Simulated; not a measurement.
The same group exchange along the group F, Cl, Br.

Calculated with an electronic-structure code (gas phase, PBE0-D4/def2-TZVP geometries, no zero-point term in ΔE). CCSD(T)/CBS adds triple-zeta CCSD(T) − MP2 to the extrapolated MP2 energy (def2 sets, frozen cores). This one scheme is used for every species. Functionals use def2-TZVPP. Elements past krypton have def2 core potentials. For Br, Sn outer-core shells are correlated without core-valence functions, which leaves a few kJ/mol of doubt a bond. Scalar relativity is left out up to krypton. Each species was taken in one conformer, which may not be the lowest.

```
                                                       reaction  CCSD(T)/CBS(def2) (kJ/mol)
 `[OH][SnH2][F]` + `[CH3][AlH2]` → `[CH3][AlH][SnH2][OH]` + H–F                           ?
`[OH][SnH2][Cl]` + `[CH3][AlH2]` → `[CH3][AlH][SnH2][OH]` + HCl                          50
`[OH][SnH2][Br]` + `[CH3][AlH2]` → `[CH3][AlH][SnH2][OH]` + HBr                          65
```

Fill in the missing values. (An estimate is asked.)

The program gave: `[OH][SnH2][F]` + `[CH3][AlH2]` → `[CH3][AlH][SnH2][OH]` + H–F: +14.8 kJ/mol.

Largest T1 diagnostic: 0.014, for `[OH][SnH2][F]`.

Wall-clock times of runs on species here (2 to 11 atoms): PBE0-D4/def2-TZVPP single point (8 runs), 0.15 to 3.3 s each on 2 to 4 threads; PBE0-D4/def2-TZVP vibrational analysis (7 runs), 1.2 s to 1.7 min each on 2 threads. They ran on AMD EPYC 7R13 or Arm Neoverse V1 (where recorded). Some hosts were shared, and the program was a development build.
